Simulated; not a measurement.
Values are calculated unless marked as measured or tabulated.
All-electron atom: Am2+ in [Rn] 5f7. Code: a radial shooting solver on a logarithmic mesh with Libxc functionals. Model: scalar-relativistic Kohn-Sham, AM05, spin-polarised, spherical densities, point nucleus; open shells are filled with parallel spins first (spin-orbit coupling, left out, can overturn this in heavy ions).

Local quantities along the radius. ELF = 1/(1 + alpha^2) is the electron localisation function; alpha = (tau - tau_W)/tau_unif compares the Pauli kinetic energy density with that of the uniform gas (summed over spins); r v_xc is r times the local exchange-correlation potential of spin up (hartree bohr); -r V(r) is the screened charge that the Kohn-Sham potential of spin up presents (atomic units). tau is taken from the large components.

r (bohr),ELF,alpha,r v_xc,-r V(r)
0.001482,0.999,0.02547,-0.1731,93.99
0.001993,0.999,0.03192,-0.2114,93.63
0.002658,0.998,0.04208,-0.2551,93.17
0.003574,0.996,0.06019,-0.3054,92.55
0.004805,0.991,0.09465,-0.3588,91.74
0.00646,0.973,0.1668,-0.4106,90.68
0.008686,0.901,0.3317,-0.4544,89.33
0.01158,0.677,0.6900,-0.4845,87.65
0.01558,0.388,1.256,-0.5121,85.49
0.02094,0.362,1.326,-0.5863,82.81
0.02815,0.593,0.8284,-0.7051,79.50
0.03785,0.745,0.5855,-0.8238,75.48
0.05048,0.628,0.7690,-0.8874,70.83
0.06788,0.360,1.333,-0.9189,65.25
0.09126,0.512,0.9760,-1.062,58.93
0.1227,0.703,0.6494,-1.210,51.93
0.1636,0.435,1.139,-1.198,44.67
0.22,0.404,1.216,-1.287,37.01
0.2958,0.712,0.6367,-1.477,29.48
0.3977,0.510,0.9795,-1.388,22.77
0.5347,0.345,1.377,-1.287,17.05
0.7131,0.644,0.7443,-1.409,12.38
0.9588,0.488,1.025,-1.388,8.539
1.289,0.465,1.072,-1.325,5.830
1.733,0.583,0.8455,-1.232,4.135
2.33,0.393,1.242,-0.9595,3.170
3.108,0.076,3.488,-0.5989,2.630
4.178,0.003,17.81,-0.3461,2.348
5.618,0.000,128.2,-0.2000,2.200

On this mesh the ELF has minima near r = 0.018, 0.068, 0.19, 0.46, 1.1 bohr, which separate the shells, and maxima near 0.038 (0.74), 0.12 (0.70), 0.30 (0.71), 0.71 (0.64), 1.7 (0.58).

The run behind this took 0.51 s of wall time on one thread of Arm Neoverse N1. The host was shared with other jobs, which can slow a run.
